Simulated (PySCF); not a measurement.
C2H7BClN, SMILES CN(C)BCl. Heavy atoms are numbered as in [BH:1]([Cl:3])[N:4]([CH3:5])[CH3:6]. Hydrogens are named by the atom that carries them.

The structure is a stationary point at B3LYP-D3(BJ)/def2-SVP. This is a generated structure with no PubChem entry under its InChIKey; it may be hypothetical. One conformer was computed; it need not be the lowest.

Level of theory: PBE/def2-TZVP run with PySCF.

Atomic charges (e), one atom of each kind:

| atom | IAO | meta-Löwdin | Mulliken |
|---|---|---|---|
| B1 (BH) | 0.02 | -0.02 | -0.03 |
| H on B1 | 0.01 | [?] | 0.00 |
| Cl3 | -0.11 | [?] | -0.20 |
| N4 | -0.18 | -0.10 | 0.04 |
| C5 (CH3) | -0.32 | [?] | -0.30 |
| H on C5 | 0.14 | 0.11 | 0.12 |

What belongs in the gaps? (An estimate is asked for; the answer gives what the named calculation found.)


- H on B1, meta-Löwdin: 0.01
- Cl3, meta-Löwdin: -0.12
- C5 (CH3), meta-Löwdin: -0.25

Computed Mayer and Wiberg (Löwdin basis) orders of the bonds:
```
bond    Mayer  Wiberg
------  -----  ------
B1–Cl3   1.20    2.07
B1–N4    1.46    1.72
N4–C5    0.95    1.24
N4–C6    0.95    1.23
```
